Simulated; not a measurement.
A set of 12 reactions (group exchange), with CCSD(T)/CBS values in kJ/mol:

| reaction | ΔE |
| --- | --- |
| `[BH2][AlH][S]C` + `[F][InH2]` → `[BH2][InH][F]` + `C[S][AlH2]` | -24.8 |
| `[NH2][Y]([Cl])[Cl]` + `C=C(N)Cl` → `[Cl][Y]([Cl])[Cl]` + `C=C(N)N` | -141.0 |
| `C[O][Al]([NH2])[Cl]` + `FC([SiH3])(Cl)Br` → `C[O][Al]([NH2])[SiH3]` + `FC(Cl)(Cl)Br` | 232.0 |
| `[CH3][AlH][S][SiH3]` + `BN([SiH3])[SiH2]Cl` → `BN([SiH2][SiH3])[SiH2]Cl` + `[CH3][AlH][SH]` | 61.8 |
| `B[SiH](Cl)[SnH3]` + `CF` → `F[CH2][SnH3]` + `B[SiH2]Cl` | 73.9 |
| `C[Se][AlH][OH]` + `N#CCC#N` → `C[Se]CC#N` + `N#[C][AlH][OH]` | 44.8 |
| `SC[SiH2][SbH2]` + `BCl` → `Cl[BH][SbH2]` + `[SiH3]CS` | 31.1 |
| `[GaH2][O][SbH2]` + `CC(C)CO` → `C[C](C)([GaH2])CO` + `[OH][SbH2]` | 74.3 |
| `N=C(S)[SiH2]O` + `OC[SiH2]Br` → `O[SiH2][SiH2]Br` + `N=C(S)CO` | 11.2 |
| `NB/N=C/O` + BH₃ → `BBN` + `N=CO` | 85.4 |
| `NC(S)N[SiH3]` + CH₄ → `CC(S)N[SiH3]` + NH₃ | -15.8 |
| `N[Si@H](Cl)/C=C\[Si@@H](N)Cl` + `CCl` → `N[SiH](Cl)CCl` + `C=C[SiH](N)Cl` | 1.4 |

Gas-phase electronic energies from the program, PBE0-D4/def2-TZVP geometries. CCSD(T)/CBS is the MP2 limit (def2-TZVPP, def2-QZVPP) plus CCSD(T) − MP2 in def2-TZVPP, frozen cores. This one scheme is used for every species. Double bonds are as drawn, so ΔE can hold a change between cis and trans. DFT in def2-TZVPP. B3LYP here is the variant with VWN-RPA as its local correlation; programs differ in this. Elements past krypton have def2 core potentials. For Br, Ga, In, Sb, Se, Sn, Y outer-core shells are correlated without core-valence functions, which leaves a few kJ/mol of doubt a bond. Scalar relativity is left out up to krypton. One conformer a species, not always the lowest. Close contacts that the SMILES don't draw, and that count in the energies: O···Ga 2.22 Å in `C[C](C)([GaH2])CO`.

(1) Give the mean, mean absolute and largest difference (level minus CCSD(T)/CBS, kJ/mol) for: r2SCAN-D4, B3LYP-D4, ωB97X-V, ωB97M-V, PBE, B3LYP, SCS-MP2/def2-TZVPP, CCSD/def2-TZVPP, CCSD(T)/def2-TZVPP, HF/def2-QZVPP, MP2/def2-QZVPP, HF/CBS(def2), MP2/CBS(def2), CCSD/CBS(def2). (Estimate.)

The largest T1 diagnostic in the set is 0.016, for `[F][InH2]` (customary mark 0.02).

CCSD(T)/CBS is a level of theory with its own doubt, and the functionals carry their triple-zeta basis error, so these figures describe this set and don't rank the functionals.

Results:

(1) The calculation gave: 
```tsv
level	mean	mean absolute	largest
r2SCAN-D4	1.4	4.4	13.0
B3LYP-D4	1.3	3.8	8.8
ωB97X-V	-1.8	4.6	-17.0
ωB97M-V	0.9	1.7	5.2
PBE	-1.0	10.4	-31.5
B3LYP	-0.1	5.1	18.2
SCS-MP2/def2-TZVPP	1.6	5.0	-9.9
CCSD/def2-TZVPP	-1.2	3.1	-15.8
CCSD(T)/def2-TZVPP	-0.3	2.5	-3.9
HF/def2-QZVPP	-1.4	17.4	-69.7
MP2/def2-QZVPP	3.3	4.8	10.3
HF/CBS(def2)	-1.4	17.4	-69.8
MP2/CBS(def2)	3.4	5.0	12.2
CCSD/CBS(def2)	-0.9	2.5	-11.8
```

Wall times of runs on species here (4 to 17 atoms): PBE0-D4/def2-TZVPP single point (48 runs), 0.25 to 17 s each on 2 to 4 threads, plus one NVIDIA H100 GPU for 3 of the runs; B97M-V/def2-TZVPP single point (37 runs), 1 to 20 s each on 2 to 4 threads, plus one NVIDIA H100 GPU for 2 of the runs; MP2/def2-QZVPP single point (38 runs), 4.6 to 45 s each on 2 to 4 threads, plus one NVIDIA H100 GPU for 3 of the runs; PBE0-D4/def2-TZVP vibrational analysis (35 runs), 1.7 s to 4.2 min each on 2 to 4 threads, plus one NVIDIA H100 GPU for one of the runs. They ran on various AMD EPYC, Arm Neoverse and Intel Xeon processors (where recorded). Some hosts and some GPUs were shared, and the program was a development build.
